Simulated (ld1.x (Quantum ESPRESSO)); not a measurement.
## Transferability test, TM potential for holmium

* Element: holmium (Ho)
* Generator: ld1.x (Quantum ESPRESSO) 7.5
* Type: norm-conserving Troullier–Martins (Kleinman–Bylander form)
* Functional: PBE
* Relativity: fully relativistic
* Frozen core: [Kr] 4d10 4f10
* Valence charge: 11
* Reference configuration: 5s2 5p6 5d1 6s2 6p0
* Partial waves: 5s (bound): rc 2.05 bohr; 5p (bound): rc 1.95 bohr; 5d (bound): rc 2.00 bohr
* Local potential: the d channel
* Core correction: a·sin(br)/r model core, default radius (core density twice the valence density)

Open shells are filled in proportion to 2j + 1 (rel_dist='average').

Occupied shells without a wave of their own: 6s. They enter only through the test configuration that unscreens the potential, and ld1.x also counts them in the model core charge.

Energies are relative to the spin-unpolarised reference configuration 5s2 5p6 5d1 6s2 6p0; without spin polarisation the order of configurations can differ from experiment. The d channel is local and has no spin–orbit splitting in the pseudo-atom.

ld1.x takes every shell without a wave as core, so the model core holds the 6s electrons as well and exchange and correlation see them twice. This cancels in the reference configuration, but the file is broken for other ones, and its errors say nothing about a proper core correction.

```tsv
valence configuration	charge	ΔE all-electron (eV)	error AE − PS (meV)
5s2 5p6 5d1 6s1 6p0	+1	6.943	+298
5s2 5p6 5d1 6s0 6p0	+2	19.539	+522
5s2 5p6 5d0 6s0 6p0	+3	39.467	+572
5s1 5p6 5d1 6s2 6p0	+1	60.120	-751
5s2 5p6 5d0 6s2 6p0	+1	5.731	-58
5s2 5p6 5d2 6s0 6p0	+1	8.634	+475
5s2 5p6 5d0 6s2 6p1	0	1.441	-107
```

Levels in the configuration 5s1 5p6 5d1 6s2 6p0:

```csv
level,all-electron (eV),pseudo (eV)
5s j=1/2,-66.331,-67.863
5p j=1/2,-44.488,-45.544
5p j=3/2,-38.857,-39.711
5d j=3/2,-11.360,-11.373
5d j=5/2,-10.899,-11.373
6s j=1/2,-11.124,-10.698
```

The potential misses its own reference levels by up to 0.3 eV.

Cost: the run behind this took 2.5 s on one thread (processor not recorded).
